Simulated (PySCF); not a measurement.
ITl, charge +1, doublet, at a GFN2-xTB geometry (such geometries of metal compounds can be far from the true shape) (a state made from the parent by changing its charge; the spin is typed, not shown lowest) (core potentials on I, Tl); HF/def2-SVPD, ddCOSMO(water) run with PySCF.

The PySCF input:
```python
from pyscf import gto, scf, solvent

mol = gto.Mole()
mol.atom = '''
    Tl   -0.00000000   -0.00000000   -1.39728032
    I     0.00000000    0.00000000    2.13546614
'''
mol.basis = 'def2-svpd'
mol.ecp = {'I': 'def2-svpd', 'Tl': 'def2-svpd'}
mol.charge = 1
mol.spin = 1
mol.verbose = 4
mol.build()

mf = scf.UHF(mol)
mf = mf.ddCOSMO()
mf.with_solvent.eps = 78.3553
mf.kernel()
```

Write the output that PySCF gives for this input, abridged.


```
PySCF version 2.14.0

[INPUT] verbose = 4
[INPUT] num. atoms = 2
[INPUT] num. electrons = 45
[INPUT] charge = 1
[INPUT] spin (= nelec alpha-beta = 2S) = 1
[INPUT] symmetry False subgroup None
[INPUT] Mole.unit = angstrom
[INPUT] Symbol           X                Y                Z      unit          X                Y                Z       unit  Magmom
[INPUT]  1 Tl     0.000000000000   0.000000000000  -1.397280320000 AA    0.000000000000   0.000000000000  -2.640477124045 Bohr   0.0
[INPUT]  2 I      0.000000000000   0.000000000000   2.135466140000 AA    0.000000000000   0.000000000000   4.035446152882 Bohr   0.0

nuclear repulsion = 78.6408079036048
number of shells = 25
number of NR pGTOs = 137
number of NR cGTOs = 67
basis = def2-svpd
ecp = {'I': 'def2-svpd', 'Tl': 'def2-svpd'}

******** <class 'pyscf.solvent._attach_solvent.ddCOSMOUHF'> ********
method = ddCOSMOUHF
initial guess = minao
damping factor = 0
level_shift factor = 0
DIIS = <class 'pyscf.scf.diis.CDIIS'>
diis_start_cycle = 1
diis_space = 8
diis_damp = 0
SCF conv_tol = 1e-09
SCF conv_tol_grad = None
SCF max_cycles = 50
direct_scf = True
direct_scf_tol = 1e-13
number electrons alpha = 23  beta = 22
******** <class 'pyscf.solvent.ddcosmo.ddCOSMO'> ********
lebedev_order = 17 (110 grids per sphere)
lmax = 6
eta = 0.1
eps = 78.3553
frozen = False
equilibrium_solvation = False
radial grids:
    Treutler-Ahlrichs [JCP 102, 346 (1995); DOI:10.1063/1.469408] (M4) radial grids

becke partition: Becke, JCP 88, 2547 (1988); DOI:10.1063/1.454033
pruning grids: <function nwchem_prune>
grids dens level: 3
symmetrized grids: False
atomic radii adjust function: <function treutler_atomic_radii_adjust>
Set gradient conv threshold to 3.16228e-05
tot grids = 44886
ddCOSMO E_diel = -0.791423032311122
Solvent Energy = -0.791423032311122
init E= -414.097430450459

ddCOSMO E_diel = -0.235108253296046
Solvent Energy = -0.235108253296046
cycle= 1 E= -466.919173829113  delta_E= -52.8  |g|= 1.64  |ddm|= 10.1
ddCOSMO E_diel = -0.115984406357491
Solvent Energy = -0.115984406357491
cycle= 2 E= -467.807730786819  delta_E= -0.889  |g|= 0.75  |ddm|= 3.85
ddCOSMO E_diel = -0.125356742764687
Solvent Energy = -0.125356742764687
cycle= 3 E= -468.053800772399  delta_E= -0.246  |g|= 0.0909  |ddm|= 1.01
ddCOSMO E_diel = -0.116805675196149
Solvent Energy = -0.116805675196149
cycle= 4 E= -468.074840784826  delta_E= -0.021  |g|= 0.0478  |ddm|= 0.323
ddCOSMO E_diel = -0.113614321503365
Solvent Energy = -0.113614321503365
cycle= 5 E= -468.08240951305  delta_E= -0.00757  |g|= 0.0195  |ddm|= 0.21
ddCOSMO E_diel = -0.112334400785259
Solvent Energy = -0.112334400785259
cycle= 6 E= -468.083836551767  delta_E= -0.00143  |g|= 0.00609  |ddm|= 0.123
ddCOSMO E_diel = -0.112135373580966
Solvent Energy = -0.112135373580966
cycle= 7 E= -468.083944278475  delta_E= -0.000108  |g|= 0.00391  |ddm|= 0.0221
ddCOSMO E_diel = -0.111977007624132
Solvent Energy = -0.111977007624132
cycle= 8 E= -468.084003780792  delta_E= -5.95e-05  |g|= 0.00202  |ddm|= 0.0209
ddCOSMO E_diel = -0.111925350921263
Solvent Energy = -0.111925350921263
cycle= 9 E= -468.084026305443  delta_E= -2.25e-05  |g|= 0.000688  |ddm|= 0.0158
ddCOSMO E_diel = -0.11192252726107
Solvent Energy = -0.11192252726107
cycle= 10 E= -468.084028843218  delta_E= -2.54e-06  |g|= 0.000184  |ddm|= 0.00636
ddCOSMO E_diel = -0.111934923279898
Solvent Energy = -0.111934923279898
cycle= 11 E= -468.084028937584  delta_E= -9.44e-08  |g|= 7.94e-05  |ddm|= 0.000979
ddCOSMO E_diel = -0.111934938868609
Solvent Energy = -0.111934938868609
cycle= 12 E= -468.084028955195  delta_E= -1.76e-08  |g|= 2.72e-05  |ddm|= 0.000465
ddCOSMO E_diel = -0.111935782145951
Solvent Energy = -0.111935782145951
cycle= 13 E= -468.084028957184  delta_E= -1.99e-09  |g|= 8.33e-06  |ddm|= 0.000102
ddCOSMO E_diel = -0.111935460348091
Solvent Energy = -0.111935460348091
cycle= 14 E= -468.08402895741  delta_E= -2.27e-10  |g|= 1.74e-06  |ddm|= 3.8e-05
ddCOSMO E_diel = -0.111935390646434
Solvent Energy = -0.111935390646434
Extra cycle  E= -468.084028957416  delta_E= -6.14e-12  |g|= 9.02e-07  |ddm|= 4.96e-06
converged SCF energy = -468.084028957416  <S^2> = 0.75984612  2S+1 = 2.009822
```
